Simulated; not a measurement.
**Nudged elastic band run: C3H6FGa**

The input (input.yaml):

```yaml
crystal:
  periodic: [false, false, false]
  atoms:
    - { symbol: F, position_ang: [2.269345, -2.335357, -0.429878] }
    - { symbol: Ga, position_ang: [1.09503, -1.036667, -0.216235] }
    - { symbol: C, position_ang: [0.396239, 0.223117, 1.182085] }
    - { symbol: C, position_ang: [-0.77629, 0.496351, 0.186161] }
    - { symbol: C, position_ang: [-0.344885, -0.053293, -1.211395] }
    - { symbol: H, position_ang: [0.103495, -0.116322, 2.186092] }
    - { symbol: H, position_ang: [1.069812, 1.089301, 1.295809] }
    - { symbol: H, position_ang: [-1.675947, -0.042168, 0.526907] }
    - { symbol: H, position_ang: [-1.038928, 1.567851, 0.143757] }
    - { symbol: H, position_ang: [0.093006, 0.725021, -1.859017] }
    - { symbol: H, position_ang: [-1.125677, -0.574634, -1.783686] }
basis:
  gaussian: { orbitals: def2-SVP }
hamiltonian:
  xc: b3lyp
neb:
  order_check: false
  images: 9
  f_tol: 0.05
  max_iterations: 43
  initial_path: idpp
  final_atoms:
    - { symbol: F, position_ang: [1.17095881, -2.09731875, -0.04345793] }
    - { symbol: Ga, position_ang: [2.06999642, -3.65571464, -0.10785622] }
    - { symbol: C, position_ang: [0.2192283, 0.94734101, 0.5943875] }
    - { symbol: C, position_ang: [-1.07189621, 0.22933499, 0.2968755] }
    - { symbol: C, position_ang: [-0.21294845, 0.73447447, -0.83360257] }
    - { symbol: H, position_ang: [1.05326656, 0.34253965, 0.95853548] }
    - { symbol: H, position_ang: [0.16899569, 1.95934603, 1.00801519] }
    - { symbol: H, position_ang: [-1.0911923, -0.85035169, 0.46376324] }
    - { symbol: H, position_ang: [-2.01450191, 0.74498653, 0.50523895] }
    - { symbol: H, position_ang: [0.33505719, -0.01092253, -1.41500949] }
    - { symbol: H, position_ang: [-0.5617641, 1.59948493, -1.40628965] }
```

Run as:

```bash
$ dft run input.yaml --threads 2 --pin off --max-ram 3072MiB --backend cpu --events-out ev --progress --plain --runs-dir out
```

Output, in part (warnings, iteration lines):

```
NEB end point (image 0): max|allowed force component| = 4.549e-3 eV/Å (the criterion of neb.relax_end_points is 1.000e-2)
NEB end point (image 10): max|allowed force component| = 9.484e-3 eV/Å (the criterion of neb.relax_end_points is 1.000e-2)
NEB iter   1: max|band force component| = 4.521e0 eV/Å  barrier→ = 4.7241 eV  barrier← = 5.1886 eV  Δτ_max = 0.2000 Å  (366 SCF iters)
NEB iter   2: max|band force component| = 2.477e0 eV/Å  barrier→ = 3.6478 eV  barrier← = 4.1122 eV  Δτ_max = 0.2000 Å  (285 SCF iters)
NEB iter   3: max|band force component| = 1.156e0 eV/Å  barrier→ = 3.4011 eV  barrier← = 3.8655 eV  Δτ_max = 0.2000 Å  (297 SCF iters)
NEB iter   4: max|band force component| = 2.046e0 eV/Å  barrier→ = 3.0400 eV  barrier← = 3.5044 eV  Δτ_max = 0.1011 Å  (291 SCF iters)
NEB iter   5: max|band force component| = 1.999e0 eV/Å  barrier→ = 2.8597 eV  barrier← = 3.3242 eV  Δτ_max = 0.1007 Å  (275 SCF iters)
NEB iter   6: max|band force component| = 1.510e0 eV/Å  barrier→ = 2.8992 eV  barrier← = 3.3636 eV  Δτ_max = 0.1006 Å  (275 SCF iters)
NEB iter   7: max|band force component| = 1.157e0 eV/Å  barrier→ = 2.9908 eV  barrier← = 3.4553 eV  Δτ_max = 0.1005 Å  (279 SCF iters)
NEB iter   8: max|band force component| = 1.291e0 eV/Å  barrier→ = 3.2106 eV  barrier← = 3.6751 eV  Δτ_max = 0.0502 Å  (277 SCF iters)
NEB iter   9: max|band force component| = 1.085e0 eV/Å  barrier→ = 3.2855 eV  barrier← = 3.7499 eV  Δτ_max = 0.1010 Å  (277 SCF iters)
NEB iter  10: max|band force component| = 1.008e0 eV/Å  barrier→ = 3.4071 eV  barrier← = 3.8715 eV  Δτ_max = 0.1009 Å  (284 SCF iters)
NEB iter  11: max|band force component| = 1.195e0 eV/Å  barrier→ = 3.2985 eV  barrier← = 3.7629 eV  Δτ_max = 0.0501 Å  (288 SCF iters)
NEB iter  12: max|band force component| = 1.323e0 eV/Å  barrier→ = 3.1582 eV  barrier← = 3.6226 eV  Δτ_max = 0.0501 Å  (287 SCF iters)
NEB iter  13: max|band force component| = 9.811e-1 eV/Å  barrier→ = 3.0290 eV  barrier← = 3.4934 eV  Δτ_max = 0.1002 Å  (283 SCF iters)
NEB iter  14: max|band force component| = 1.036e0 eV/Å  barrier→ = 2.8408 eV  barrier← = 3.3052 eV  Δτ_max = 0.1007 Å  (280 SCF iters)
NEB iter  15: max|band force component| = 1.525e0 eV/Å  barrier→ = 2.5873 eV  barrier← = 3.0517 eV  Δτ_max = 0.1015 Å  (275 SCF iters)
NEB iter  16: max|band force component| = 2.008e0 eV/Å  barrier→ = 2.4279 eV  barrier← = 2.8923 eV  Δτ_max = 0.1014 Å  (269 SCF iters)
NEB iter  17: max|band force component| = 2.852e0 eV/Å  barrier→ = 2.4649 eV  barrier← = 2.9293 eV  Δτ_max = 0.1010 Å  (277 SCF iters)
NEB iter  18: max|band force component| = 3.023e0 eV/Å  barrier→ = 2.5410 eV  barrier← = 3.0055 eV  Δτ_max = 0.2000 Å  (277 SCF iters)
NEB iter  19: max|band force component| = 2.186e0 eV/Å  barrier→ = 2.6021 eV  barrier← = 3.0665 eV  Δτ_max = 0.2000 Å  (286 SCF iters)
NEB iter  20: max|band force component| = 2.719e0 eV/Å  barrier→ = 2.6463 eV  barrier← = 3.1108 eV  Δτ_max = 0.1005 Å  (282 SCF iters)
NEB iter  21: max|band force component| = 1.573e0 eV/Å  barrier→ = 2.6670 eV  barrier← = 3.1314 eV  Δτ_max = 0.1991 Å  (272 SCF iters)
NEB iter  22: max|band force component| = 1.276e0 eV/Å  barrier→ = 2.6724 eV  barrier← = 3.1369 eV  Δτ_max = 0.1004 Å  (284 SCF iters)
NEB iter  23: max|band force component| = 1.225e0 eV/Å  barrier→ = 2.6856 eV  barrier← = 3.1500 eV  Δτ_max = 0.1005 Å  (271 SCF iters)
NEB iter  24: max|band force component| = 1.184e0 eV/Å  barrier→ = 2.6909 eV  barrier← = 3.1554 eV  Δτ_max = 0.1007 Å  (263 SCF iters)
NEB iter  25: max|band force component| = 1.017e0 eV/Å  barrier→ = 2.7092 eV  barrier← = 3.1737 eV  Δτ_max = 0.1000 Å  (265 SCF iters)
NEB iter  26: max|band force component| = 1.043e0 eV/Å  barrier→ = 2.6908 eV  barrier← = 3.1552 eV  Δτ_max = 0.0501 Å  (264 SCF iters)
NEB iter  27: max|band force component| = 6.182e-1 eV/Å  barrier→ = 2.6689 eV  barrier← = 3.1333 eV  Δτ_max = 0.1008 Å  (258 SCF iters)
NEB iter  28: max|band force component| = 6.230e-1 eV/Å  barrier→ = 2.6369 eV  barrier← = 3.1014 eV  Δτ_max = 0.1802 Å  (263 SCF iters)
NEB iter  29: max|band force component| = 8.952e-1 eV/Å  barrier→ = 2.5506 eV  barrier← = 3.0150 eV  Δτ_max = 0.1805 Å  (268 SCF iters)
NEB iter  30: max|band force component| = 1.201e0 eV/Å  barrier→ = 2.5019 eV  barrier← = 2.9664 eV  Δτ_max = 0.1988 Å  (262 SCF iters)
NEB iter  31: max|band force component| = 1.488e0 eV/Å  barrier→ = 2.4075 eV  barrier← = 2.8720 eV  Δτ_max = 0.2000 Å  (262 SCF iters)
NEB iter  32: max|band force component| = 1.538e0 eV/Å  barrier→ = 2.2606 eV  barrier← = 2.7250 eV  Δτ_max = 0.2000 Å  (265 SCF iters)
NEB iter  33: max|band force component| = 1.418e0 eV/Å  barrier→ = 2.5461 eV  barrier← = 3.0105 eV  Δτ_max = 0.1991 Å  (259 SCF iters)
NEB iter  34: max|band force component| = 1.669e0 eV/Å  barrier→ = 2.7655 eV  barrier← = 3.2299 eV  Δτ_max = 0.2000 Å  (273 SCF iters)
NEB iter  35: max|band force component| = 1.775e0 eV/Å  barrier→ = 2.4003 eV  barrier← = 2.8647 eV  Δτ_max = 0.2000 Å  (267 SCF iters)
NEB iter  36: max|band force component| = 4.637e0 eV/Å  barrier→ = 2.0556 eV  barrier← = 2.5201 eV  Δτ_max = 0.1003 Å  (262 SCF iters)
NEB iter  37: max|band force component| = 2.448e0 eV/Å  barrier→ = 2.1680 eV  barrier← = 2.6324 eV  Δτ_max = 0.2000 Å  (257 SCF iters)
NEB iter  38: max|band force component| = 1.729e0 eV/Å  barrier→ = 2.2052 eV  barrier← = 2.6697 eV  Δτ_max = 0.1970 Å  (267 SCF iters)
NEB iter  39: max|band force component| = 1.676e0 eV/Å  barrier→ = 2.2572 eV  barrier← = 2.7216 eV  Δτ_max = 0.1953 Å  (258 SCF iters)
NEB iter  40: max|band force component| = 1.321e0 eV/Å  barrier→ = 2.1290 eV  barrier← = 2.5935 eV  Δτ_max = 0.2000 Å  (259 SCF iters)
NEB iter  41: max|band force component| = 9.174e-1 eV/Å  barrier→ = 2.5981 eV  barrier← = 3.0626 eV  Δτ_max = 0.2000 Å  (255 SCF iters)
NEB iter  42: max|band force component| = 5.864e-1 eV/Å  barrier→ = 2.7351 eV  barrier← = 3.1995 eV  Δτ_max = 0.2000 Å  (260 SCF iters)
NEB iter  43: max|band force component| = 5.230e-1 eV/Å  barrier→ = 2.9523 eV  barrier← = 3.4168 eV  Δτ_max = 0.2000 Å  (268 SCF iters)
Error: NEB band did not converge after 43 iterations: max|band force component| = 5.23e-1 eV/Å (threshold 5.0e-2); raise `neb.max_iterations` in a new run, which can start from the last band evaluated (`neb.initial_path`, with `crystal.atoms` and `neb.final_atoms` set to its first and last images), …
```

It did not converge within its limit. The band didn't meet its force threshold, so its energies are provisional: the largest band force was still 0.52 eV/Å, and over the last iterations the top moved between 2.60 and 2.95 eV. Neighbouring images lie up to 2.8 Å apart, so the band is torn or far too coarse. Inner images lie below an end point, which means an intermediate or an end that isn't the lowest structure nearby. The orbitals stay closed-shell, which can raise the energy where a bond breaks towards radicals; this wasn't checked here.

Final band (atoms are numbered from 1 in the order of the input):

| image | path coordinate (Å) | energy (eV) | Ga2–C3 (Å) | Ga2–C5 (Å) | C3–C5 (Å) | dihedral H9–C4–C5–H10 (°) |
| --- | --- | --- | --- | --- | --- | --- |
| 0 | 0.00 | 0.00 | 2.01 | 2.01 | 2.52 | 28 |
| 1 | 2.84 | 1.07 | 2.05 | 2.05 | 2.38 | 64 |
| 2 | 5.67 | -0.40 | 3.59 | 3.59 | 1.51 | 1 |
| 3 | 8.51 | -0.40 | 3.64 | 3.59 | 1.51 | 0 |
| 4 | 11.35 | -0.36 | 3.44 | 3.47 | 1.52 | -6 |
| 5 | 14.18 | 2.95 | 2.65 | 2.80 | 2.21 | -107 |
| 6 | 16.92 | 0.80 | 2.10 | 3.15 | 2.56 | -42 |
| 7 | 19.67 | 0.66 | 2.11 | 3.23 | 2.52 | 58 |
| 8 | 22.42 | 2.71 | 2.25 | 3.01 | 1.91 | 177 |
| 9 | 25.12 | -0.42 | 4.03 | 4.03 | 1.51 | -145 |
| 10 | 27.83 | -0.46 | 5.01 | 5.00 | 1.51 | -145 |

Time of the run: 20 min on 2 threads of Arm Neoverse V2 (shared host), peak memory 0.3 GiB.
